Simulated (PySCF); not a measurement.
## Electron correlation in No⁶⁵⁺ (nobelium, charge +65)

Starting occupation: [Kr] 4d1, 4d3/2 with m_j = +3/2. Calculation: PySCF 2.14, in an even-tempered Gaussian basis (15 s from 12 bohr⁻², ratio 2.8; 14 p from 16 bohr⁻², ratio 2.8; 9 d from 16 bohr⁻², ratio 2.8; 3 f from 57 bohr⁻², ratio 3); X2C-1e with screened-nucleus spin-orbit coupling, Gaussian nucleus. Frozen: [Ar] 3d10; 9 electrons correlated; the 88 highest virtual spinors left out.

MP2 pair energies summed by pair of shells (mhartree):

```csv
pair,energy,share (%)
4p3/2-4p3/2,-117.00,42.7
4p1/2-4p3/2,-68.49,25.0
4d3/2-4p3/2,-22.22,8.1
4p3/2-4s1/2,-16.45,6.0
4p1/2-4p1/2,-14.04,5.1
4d3/2-4p1/2,-11.10,4.1
4p1/2-4s1/2,-10.84,4.0
4s1/2-4s1/2,-8.15,3.0
4d3/2-4s1/2,-5.42,2.0
```

Total MP2 correlation energy: -273.71 mhartree.

At this charge the one-electron X2C treatment keeps the bare 1/r₁₂, with no two-electron picture change or Breit term. The effect here is smaller than on the frozen 1s shell.
